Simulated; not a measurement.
`[SiH3][O][GaH2]` + `NBO` → `OB[NH][GaH2]` + `O[SiH3]`  (ligand exchange at a Ga–O bond)

Gas-phase electronic energies from the program, PBE0-D4/def2-TZVP geometries. CCSD(T)/CBS is the MP2 limit (def2-TZVPP, def2-QZVPP) plus CCSD(T) − MP2 in def2-TZVPP, frozen cores. This one scheme is used for every species. Functionals use def2-TZVPP. For Ga outer-core shells are correlated without core-valence functions, which leaves a few kJ/mol of doubt a bond. Scalar relativity is left out up to krypton. One conformer a species, not always the lowest. Close contacts that the SMILES don't draw, and that count in the energies: Ga···O 2.21 Å in `OB[NH][GaH2]`.

```csv
species,PBE energy (Eh)
`[SiH3][O][GaH2]`,-2292.13002
`NBO`,-157.20138
`OB[NH][GaH2]`,-2082.35526
`O[SiH3]`,-366.95617
```

Task: Work out ΔE.

Result: ΔE = (-2082.35526) + (-366.95617) − (-2292.13002) − (-157.20138) = 0.01997 Eh = +52.4 kJ/mol. CCSD(T)/CBS gives +44.5 kJ/mol.

Largest T1 diagnostic among the species: 0.014.

From PBE to PBE0 (25 % exact exchange), in def2-TZVPP and without D4, ΔE moves by −3.0 kJ/mol. At CCSD(T), def2-SVP lies +6.5 kJ/mol from the extrapolated value and def2-TZVPP −0.3 kJ/mol.

Wall-clock times of runs on species here (6 to 9 atoms): CCSD(T)/def2-SVP single point (4 runs), 0.4 to 6.5 s each; PBE0-D4/def2-TZVP vibrational analysis (4 runs), 22 s to 2.4 min each. They ran on 2 to 4 threads of Arm Neoverse V2 (where recorded). Some hosts were shared, so the times are rough. The program was a development build.
